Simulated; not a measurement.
Problem. The mean radii <r> (bohr) of the occupied orbitals of an atom or ion are listed with their occupations. Calculated with a radial shooting solver on a logarithmic mesh with Libxc functionals: scalar-relativistic Kohn-Sham, BLYP, spin-polarised, spherical densities, finite nucleus; Fermi nuclear charge, rms radius of each element as measured or else 0.836 A^(1/3) + 0.57 fm.

orbital  occ.      <r>
1s up       1  0.01260
1s down     1  0.01260
2s up       1  0.05282
2s down     1  0.05282
2p up       3  0.04996
2p down     3  0.04995
3s up       1   0.1352
3s down     1   0.1352
3p up       3   0.1400
3p down     3   0.1399
3d up       5   0.1273
3d down     5   0.1273
4s up       1   0.2729
4s down     1   0.2729
4p up       3   0.2884
4p down     3   0.2886
4d up       5   0.2868

Name the element and its charge. Open shells, if any, are filled with parallel spins first.

Solution. Z = 97, berkelium, charge +56: Bk56+ in [Kr] 4d5. The 1s radius gives Z: for a bare nucleus <r> = (2 gamma + 1)/(2Z) with gamma = sqrt(1 - (Z/c)^2), 0.01244 bohr for Z = 97, and screening makes it slightly larger (0.01260 here). The occupations add up to 41, and the charge is Z minus that.

Cost: the run behind this took 0.27 s on one thread (processor not recorded).
